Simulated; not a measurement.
**Nudged elastic band run: CH$_{6}$Cl$_{2}$SiSn**

The input (input.yaml):

```yaml
crystal:
  periodic: [false, false, false]
  atoms:
    - { symbol: Sn, position_ang: [-0.35185, 0.039899, 0.57318] }
    - { symbol: Si, position_ang: [2.146535, -0.450014, 0.11019] }
    - { symbol: C, position_ang: [-1.805414, 0.427588, -0.972805] }
    - { symbol: H, position_ang: [-1.316881, 0.474377, -1.955582] }
    - { symbol: Cl, position_ang: [-0.432241, 1.91581, 2.041305] }
    - { symbol: Cl, position_ang: [-1.205053, -1.795241, 1.833733] }
    - { symbol: H, position_ang: [2.744813, 0.740467, -0.557611] }
    - { symbol: H, position_ang: [2.815592, -0.71866, 1.412216] }
    - { symbol: H, position_ang: [2.237849, -1.637498, -0.786082] }
    - { symbol: H, position_ang: [-2.288142, 1.386603, -0.743754] }
    - { symbol: H, position_ang: [-2.545308, -0.38333, -0.954691] }
basis:
  gaussian: { orbitals: def2-SVP }
hamiltonian:
  xc: b3lyp
  dispersion: d4
neb:
  order_check: false
  images: 7
  f_tol: 0.05
  max_iterations: 60
  final_atoms:
    - { symbol: Sn, position_ang: [-1.14338819, 0.38963817, 1.46870441] }
    - { symbol: Si, position_ang: [1.88569461, -0.55701743, -0.99734608] }
    - { symbol: C, position_ang: [-1.97872626, 0.52872743, -0.38024248] }
    - { symbol: H, position_ang: [0.84752764, -0.68659859, -2.05757341] }
    - { symbol: Cl, position_ang: [-1.04007062, 2.2896679, 2.87359892] }
    - { symbol: Cl, position_ang: [-1.72320516, -1.39357655, 2.90935599] }
    - { symbol: H, position_ang: [1.93646102, 0.85544328, -0.52384126] }
    - { symbol: H, position_ang: [1.52923936, -1.44418049, 0.14718895] }
    - { symbol: H, position_ang: [3.21790565, -0.95050759, -1.53750776] }
    - { symbol: H, position_ang: [-1.59895888, 1.38313159, -0.95910581] }
    - { symbol: H, position_ang: [-1.93257915, -0.41472672, -0.94313248] }
  initial_path:
    images:
      - { positions_ang: [[-0.35185, 0.039899, 0.57318], [2.146535, -0.450014, 0.11019], [-1.805414, 0.427588, -0.972805], [-1.316881, 0.474377, -1.955582], [-0.432241, 1.91581, 2.041305], [-1.205053, -1.795241, 1.833733], [2.744813, 0.740467, -0.557611], [2.815592, -0.71866, 1.412216], [2.237849, -1.637498, -0.786082], [-2.288142, 1.386603, -0.743754], [-2.545308, -0.38333, -0.954691]] }
      - { positions_ang: [[-0.38306807, 0.01578534, 0.79070418], [2.04425545, -0.41761647, -0.02966619], [-1.67086252, 0.38227383, -0.91262426], [-0.97528549, 0.38311653, -1.75403839], [-0.57988991, 1.94705085, 2.14269369], [-1.41608825, -1.73384536, 1.98987567], [2.58951773, 0.81127277, -0.6315497], [2.76918723, -0.73035662, 1.21596546], [2.09753204, -1.57963875, -0.94497512], [-2.11420722, 1.34260576, -0.83538371], [-2.36119101, -0.42064687, -1.03090264]] }
      - { positions_ang: [[-0.41428613, -0.00832832, 1.00822836], [1.9419759, -0.38521895, -0.16952238], [-1.53631104, 0.33695965, -0.85244353], [-0.63368997, 0.29185607, -1.55249478], [-0.72753882, 1.9782917, 2.24408238], [-1.62712349, -1.67244972, 2.14601835], [2.43422247, 0.88207853, -0.70548839], [2.72278245, -0.74205324, 1.01971492], [1.95721509, -1.5217795, -1.10386824], [-1.94027244, 1.29860852, -0.92701341], [-2.17707402, -0.45796375, -1.10711428]] }
      - { positions_ang: [[-0.4455042, -0.03244198, 1.22575254], [1.83969635, -0.35282142, -0.30937857], [-1.40175955, 0.29164548, -0.79226279], [-0.29209446, 0.2005956, -1.35095117], [-0.87518773, 2.00953255, 2.34547107], [-1.83815874, -1.61105407, 2.30216102], [2.2789272, 0.9528843, -0.77942709], [2.67637768, -0.75374985, 0.82346438], [1.81689813, -1.46392026, -1.26276135], [-1.76633766, 1.25461127, -1.01864312], [-1.99295703, -0.49528062, -1.18332592]] }
      - { positions_ang: [[-0.47672226, -0.05655564, 1.44327672], [1.7374168, -0.32042389, -0.44923476], [-1.26720807, 0.2463313, -0.73208205], [0.04950106, 0.10933514, -1.14940756], [-1.02283664, 2.0407734, 2.44685976], [-2.04919398, -1.54965843, 2.4583037], [2.12363193, 1.02369006, -0.85336578], [2.62997291, -0.76544647, 0.62721384], [1.67658117, -1.40606101, -1.42165447], [-1.59240287, 1.21061403, -1.11027282], [-1.80884004, -0.5325975, -1.25953756]] }
      - { positions_ang: [[-0.64338874, 0.05499282, 1.44963364], [1.77448625, -0.37957228, -0.58626259], [-1.44508762, 0.31693033, -0.64412216], [0.2490077, -0.08964829, -1.37644902], [-1.02714514, 2.10299702, 2.55354455], [-1.96769678, -1.51063796, 2.57106677], [2.0768392, 0.98162837, -0.77098465], [2.35478952, -0.93512998, 0.50720762], [2.06191229, -1.29217265, -1.45061779], [-1.59404188, 1.25374342, -1.07248107], [-1.83977482, -0.5031298, -1.18043629]] }
      - { positions_ang: [[-0.81005523, 0.16654127, 1.45599056], [1.81155571, -0.43872066, -0.72329042], [-1.62296717, 0.38752936, -0.55616227], [0.44851435, -0.28863173, -1.60349049], [-1.03145363, 2.16522065, 2.66022934], [-1.88619957, -1.47161749, 2.68382985], [2.03004648, 0.93956667, -0.68860352], [2.07960613, -1.10481348, 0.3872014], [2.44724341, -1.1782843, -1.47958111], [-1.59568088, 1.29687281, -1.03468932], [-1.8707096, -0.47366211, -1.10133502]] }
      - { positions_ang: [[-0.97672171, 0.27808972, 1.46234748], [1.84862516, -0.49786904, -0.86031825], [-1.80084672, 0.4581284, -0.46820237], [0.64802099, -0.48761516, -1.83053195], [-1.03576213, 2.22744427, 2.76691413], [-1.80470237, -1.43259702, 2.79659292], [1.98325375, 0.89750497, -0.60622239], [1.80442275, -1.27449699, 0.26719518], [2.83257453, -1.06439594, -1.50854443], [-1.59731988, 1.3400022, -0.99689756], [-1.90164438, -0.44419442, -1.02223375]] }
      - { positions_ang: [[-1.14338819, 0.38963817, 1.46870441], [1.88569461, -0.55701743, -0.99734608], [-1.97872626, 0.52872743, -0.38024248], [0.84752764, -0.68659859, -2.05757341], [-1.04007062, 2.2896679, 2.87359892], [-1.72320516, -1.39357655, 2.90935599], [1.93646102, 0.85544328, -0.52384126], [1.52923936, -1.44418049, 0.14718895], [3.21790565, -0.95050759, -1.53750776], [-1.59895888, 1.38313159, -0.95910581], [-1.93257915, -0.41472672, -0.94313248]] }
```

Launched with:

```bash
$ dft run input.yaml --threads 4 --pin off --max-ram 5120MiB --backend cpu --events-out ev --progress --plain --runs-dir out
```

Output, in part (warnings, iteration lines):

```
NEB end point (image 0): max|allowed force component| = 2.900e-2 eV/Å (the criterion of neb.relax_end_points is 1.000e-2)
NEB end point (image 8): max|allowed force component| = 2.674e-2 eV/Å (the criterion of neb.relax_end_points is 1.000e-2)
NEB iter   1: max|band force component| = 6.260e0 eV/Å  barrier→ = 5.7438 eV  barrier← = 2.8543 eV  Δτ_max = 0.2000 Å  (253 SCF iters)
NEB iter   2: max|band force component| = 2.353e0 eV/Å  barrier→ = 4.1429 eV  barrier← = 1.2534 eV  Δτ_max = 0.1962 Å  (212 SCF iters)
NEB iter   3: max|band force component| = 1.462e0 eV/Å  barrier→ = 3.7787 eV  barrier← = 0.8892 eV  Δτ_max = 0.2000 Å  (210 SCF iters)
NEB iter   4: max|band force component| = 9.540e-1 eV/Å  barrier→ = 3.5496 eV  barrier← = 0.6601 eV  Δτ_max = 0.1965 Å  (213 SCF iters)
NEB iter   5: max|band force component| = 7.523e-1 eV/Å  barrier→ = 3.4355 eV  barrier← = 0.5460 eV  Δτ_max = 0.2000 Å  (213 SCF iters)
NEB iter   6: max|band force component| = 7.613e-1 eV/Å  barrier→ = 3.4025 eV  barrier← = 0.5130 eV  Δτ_max = 0.1003 Å  (212 SCF iters)
NEB iter   7: max|band force component| = 4.982e-1 eV/Å  barrier→ = 3.3730 eV  barrier← = 0.4835 eV  CI = image 5  Δτ_max = 0.1014 Å  (215 SCF iters)
NEB iter   8: max|band force component| = 5.483e-1 eV/Å  barrier→ = 3.3303 eV  barrier← = 0.4408 eV  CI = image 5  Δτ_max = 0.2000 Å  (210 SCF iters)
NEB iter   9: max|band force component| = 5.616e-1 eV/Å  barrier→ = 3.2044 eV  barrier← = 0.3149 eV  CI = image 5  Δτ_max = 0.2000 Å  (213 SCF iters)
NEB iter  10: max|band force component| = 6.558e-1 eV/Å  barrier→ = 3.1578 eV  barrier← = 0.2683 eV  CI = image 6  Δτ_max = 0.1956 Å  (212 SCF iters)
NEB iter  11: max|band force component| = 6.622e-1 eV/Å  barrier→ = 3.2594 eV  barrier← = 0.3699 eV  CI = image 6  Δτ_max = 0.2000 Å  (211 SCF iters)
NEB iter  12: max|band force component| = 9.307e-1 eV/Å  barrier→ = 3.3911 eV  barrier← = 0.5016 eV  CI = image 6  Δτ_max = 0.2000 Å  (212 SCF iters)
NEB iter  13: max|band force component| = 1.032e0 eV/Å  barrier→ = 3.4804 eV  barrier← = 0.5909 eV  CI = image 6  Δτ_max = 0.2000 Å  (197 SCF iters)
NEB iter  14: max|band force component| = 1.013e0 eV/Å  barrier→ = 3.5602 eV  barrier← = 0.6707 eV  CI = image 6  Δτ_max = 0.2000 Å  (213 SCF iters)
NEB iter  15: max|band force component| = 8.062e-1 eV/Å  barrier→ = 3.6005 eV  barrier← = 0.7110 eV  CI = image 6  Δτ_max = 0.2000 Å  (212 SCF iters)
NEB iter  16: max|band force component| = 6.319e-1 eV/Å  barrier→ = 3.6004 eV  barrier← = 0.7109 eV  CI = image 6  Δτ_max = 0.1158 Å  (209 SCF iters)
NEB iter  17: max|band force component| = 5.810e-1 eV/Å  barrier→ = 3.5561 eV  barrier← = 0.6666 eV  CI = image 6  Δτ_max = 0.2000 Å  (217 SCF iters)
NEB iter  18: max|band force component| = 5.702e-1 eV/Å  barrier→ = 3.5447 eV  barrier← = 0.6552 eV  CI = image 6  Δτ_max = 0.2000 Å  (219 SCF iters)
NEB iter  19: max|band force component| = 7.954e-1 eV/Å  barrier→ = 3.5544 eV  barrier← = 0.6649 eV  CI = image 6  Δτ_max = 0.1007 Å  (210 SCF iters)
NEB iter  20: max|band force component| = 5.722e-1 eV/Å  barrier→ = 3.5187 eV  barrier← = 0.6292 eV  CI = image 6  Δτ_max = 0.1004 Å  (215 SCF iters)
NEB iter  21: max|band force component| = 7.501e-1 eV/Å  barrier→ = 3.5131 eV  barrier← = 0.6236 eV  CI = image 6  Δτ_max = 0.0516 Å  (209 SCF iters)
NEB iter  22: max|band force component| = 1.037e0 eV/Å  barrier→ = 3.5108 eV  barrier← = 0.6213 eV  CI = image 6  Δτ_max = 0.0250 Å  (211 SCF iters)
NEB iter  23: max|band force component| = 1.081e0 eV/Å  barrier→ = 3.5102 eV  barrier← = 0.6206 eV  CI = image 6  Δτ_max = 0.0502 Å  (207 SCF iters)
NEB iter  24: max|band force component| = 1.195e0 eV/Å  barrier→ = 3.5092 eV  barrier← = 0.6197 eV  CI = image 6  Δτ_max = 0.1017 Å  (212 SCF iters)
NEB iter  25: max|band force component| = 1.489e0 eV/Å  barrier→ = 3.5076 eV  barrier← = 0.6181 eV  CI = image 6  Δτ_max = 0.2000 Å  (210 SCF iters)
NEB iter  26: max|band force component| = 1.527e0 eV/Å  barrier→ = 3.5041 eV  barrier← = 0.6146 eV  CI = image 6  Δτ_max = 0.2000 Å  (220 SCF iters)
NEB iter  27: max|band force component| = 1.587e0 eV/Å  barrier→ = 3.5139 eV  barrier← = 0.6244 eV  CI = image 6  Δτ_max = 0.0992 Å  (212 SCF iters)
NEB iter  28: max|band force component| = 1.929e0 eV/Å  barrier→ = 3.5065 eV  barrier← = 0.6170 eV  CI = image 6  Δτ_max = 0.1830 Å  (202 SCF iters)
NEB iter  29: max|band force component| = 2.193e0 eV/Å  barrier→ = 3.4942 eV  barrier← = 0.6047 eV  CI = image 6  Δτ_max = 0.0961 Å  (193 SCF iters)
NEB iter  30: max|band force component| = 2.670e0 eV/Å  barrier→ = 3.5053 eV  barrier← = 0.6158 eV  CI = image 6  Δτ_max = 0.0477 Å  (206 SCF iters)
NEB iter  31: max|band force component| = 1.645e0 eV/Å  barrier→ = 3.5054 eV  barrier← = 0.6159 eV  CI = image 6  Δτ_max = 0.0479 Å  (205 SCF iters)
NEB iter  32: max|band force component| = 9.500e-1 eV/Å  barrier→ = 3.5045 eV  barrier← = 0.6150 eV  CI = image 6  Δτ_max = 0.0954 Å  (195 SCF iters)
NEB iter  33: max|band force component| = 6.458e-1 eV/Å  barrier→ = 3.5024 eV  barrier← = 0.6129 eV  CI = image 6  Δτ_max = 0.0953 Å  (204 SCF iters)
NEB iter  34: max|band force component| = 5.833e-1 eV/Å  barrier→ = 3.4979 eV  barrier← = 0.6084 eV  CI = image 6  Δτ_max = 0.0945 Å  (210 SCF iters)
NEB iter  35: max|band force component| = 3.354e-1 eV/Å  barrier→ = 3.4973 eV  barrier← = 0.6078 eV  CI = image 6  Δτ_max = 0.0961 Å  (215 SCF iters)
NEB iter  36: max|band force component| = 1.738e-1 eV/Å  barrier→ = 3.4946 eV  barrier← = 0.6051 eV  CI = image 6  Δτ_max = 0.1792 Å  (210 SCF iters)
NEB iter  37: max|band force component| = 1.433e-1 eV/Å  barrier→ = 3.4906 eV  barrier← = 0.6011 eV  CI = image 6  Δτ_max = 0.1913 Å  (213 SCF iters)
NEB iter  38: max|band force component| = 2.215e-1 eV/Å  barrier→ = 3.4903 eV  barrier← = 0.6008 eV  CI = image 6  Δτ_max = 0.0956 Å  (209 SCF iters)
NEB iter  39: max|band force component| = 3.713e-1 eV/Å  barrier→ = 3.4940 eV  barrier← = 0.6045 eV  CI = image 6  Δτ_max = 0.0477 Å  (212 SCF iters)
NEB iter  40: max|band force component| = 1.946e-1 eV/Å  barrier→ = 3.4834 eV  barrier← = 0.5939 eV  CI = image 6  Δτ_max = 0.0955 Å  (209 SCF iters)
NEB iter  41: max|band force component| = 7.554e-2 eV/Å  barrier→ = 3.4786 eV  barrier← = 0.5891 eV  CI = image 6  Δτ_max = 0.1882 Å  (213 SCF iters)
NEB iter  42: max|band force component| = 2.249e-1 eV/Å  barrier→ = 3.4760 eV  barrier← = 0.5865 eV  CI = image 6  Δτ_max = 0.0941 Å  (210 SCF iters)
NEB iter  43: max|band force component| = 2.114e-1 eV/Å  barrier→ = 3.4739 eV  barrier← = 0.5844 eV  CI = image 6  Δτ_max = 0.0952 Å  (211 SCF iters)
NEB iter  44: max|band force component| = 1.628e-1 eV/Å  barrier→ = 3.4718 eV  barrier← = 0.5823 eV  CI = image 6  Δτ_max = 0.0958 Å  (213 SCF iters)
NEB iter  45: max|band force component| = 1.258e-1 eV/Å  barrier→ = 3.4713 eV  barrier← = 0.5818 eV  CI = image 6  Δτ_max = 0.0967 Å  (208 SCF iters)
NEB iter  46: max|band force component| = 1.443e-1 eV/Å  barrier→ = 3.4731 eV  barrier← = 0.5836 eV  CI = image 6  Δτ_max = 0.0479 Å  (207 SCF iters)
NEB iter  47: max|band force component| = 3.229e-1 eV/Å  barrier→ = 3.4720 eV  barrier← = 0.5824 eV  CI = image 6  Δτ_max = 0.0240 Å  (202 SCF iters)
NEB iter  48: max|band force component| = 2.724e-1 eV/Å  barrier→ = 3.4706 eV  barrier← = 0.5811 eV  CI = image 6  Δτ_max = 0.0481 Å  (200 SCF iters)
NEB iter  49: max|band force component| = 4.467e-1 eV/Å  barrier→ = 3.4697 eV  barrier← = 0.5802 eV  CI = image 6  Δτ_max = 0.0964 Å  (203 SCF iters)
NEB iter  50: max|band force component| = 1.214e0 eV/Å  barrier→ = 3.4701 eV  barrier← = 0.5806 eV  CI = image 6  Δτ_max = 0.0479 Å  (204 SCF iters)
NEB iter  51: max|band force component| = 1.481e0 eV/Å  barrier→ = 3.4696 eV  barrier← = 0.5801 eV  CI = image 6  Δτ_max = 0.0958 Å  (200 SCF iters)
NEB iter  52: max|band force component| = 1.600e0 eV/Å  barrier→ = 3.4694 eV  barrier← = 0.5799 eV  CI = image 6  Δτ_max = 0.1942 Å  (196 SCF iters)
NEB iter  53: max|band force component| = 1.209e0 eV/Å  barrier→ = 3.4698 eV  barrier← = 0.5803 eV  CI = image 6  Δτ_max = 0.1911 Å  (206 SCF iters)
NEB iter  54: max|band force component| = 1.684e0 eV/Å  barrier→ = 3.4689 eV  barrier← = 0.5794 eV  CI = image 6  Δτ_max = 0.0958 Å  (202 SCF iters)
NEB iter  55: max|band force component| = 8.905e-1 eV/Å  barrier→ = 3.4687 eV  barrier← = 0.5792 eV  CI = image 6  Δτ_max = 0.0971 Å  (200 SCF iters)
NEB iter  56: max|band force component| = 3.756e-1 eV/Å  barrier→ = 3.4687 eV  barrier← = 0.5792 eV  CI = image 6  Δτ_max = 0.1922 Å  (198 SCF iters)
NEB iter  57: max|band force component| = 6.216e-1 eV/Å  barrier→ = 3.4686 eV  barrier← = 0.5791 eV  CI = image 6  Δτ_max = 0.0963 Å  (193 SCF iters)
NEB iter  58: max|band force component| = 3.064e-1 eV/Å  barrier→ = 3.4686 eV  barrier← = 0.5791 eV  CI = image 6  Δτ_max = 0.1929 Å  (192 SCF iters)
NEB iter  59: max|band force component| = 2.555e-1 eV/Å  barrier→ = 3.4686 eV  barrier← = 0.5791 eV  CI = image 6  Δτ_max = 0.1940 Å  (185 SCF iters)
NEB iter  60: max|band force component| = 7.114e-1 eV/Å  barrier→ = 3.4686 eV  barrier← = 0.5791 eV  CI = image 6  Δτ_max = 0.0963 Å  (186 SCF iters)
Error: NEB band did not converge after 60 iterations: max|band force component| = 7.11e-1 eV/Å (threshold 5.0e-2); raise `neb.max_iterations` in a new run, which can start from the last band evaluated (`neb.initial_path`, with `crystal.atoms` and `neb.final_atoms` set to its first and last images), …
```

It did not converge within its limit. The band didn't meet its force threshold, so its energies are provisional: the largest band force was still 0.71 eV/Å, and over the last iterations the top stayed at 3.47 eV. Neighbouring images lie up to 3.4 Å apart, so the band is torn or far too coarse. Inner images lie below an end point, which means an intermediate or an end that isn't the lowest structure nearby. The orbitals stay closed-shell, which can raise the energy where a bond breaks towards radicals; this wasn't checked here.

Final band (atoms are numbered from 1 in the order of the input):

```csv
image,path coordinate (Å),energy (kJ/mol),Sn1–Si2 (Å),C3–H4 (Å),Si2–H4 (Å)
0,0.00,0.0,2.59,1.10,4.14
1,3.35,1.1,2.59,1.10,4.48
2,6.70,72.7,2.62,1.10,2.79
3,10.05,-38.1,3.72,1.10,2.56
4,13.42,-66.4,3.66,1.10,2.48
5,16.78,-51.5,3.81,1.10,2.47
6,20.15,334.7,3.78,1.94,1.52
7,21.48,283.9,4.18,2.84,1.48
8,22.80,278.8,4.02,3.50,1.49
```

Time of the run: 28 min on 4 threads of Arm Neoverse N1 (shared host), peak memory 0.38 GiB.
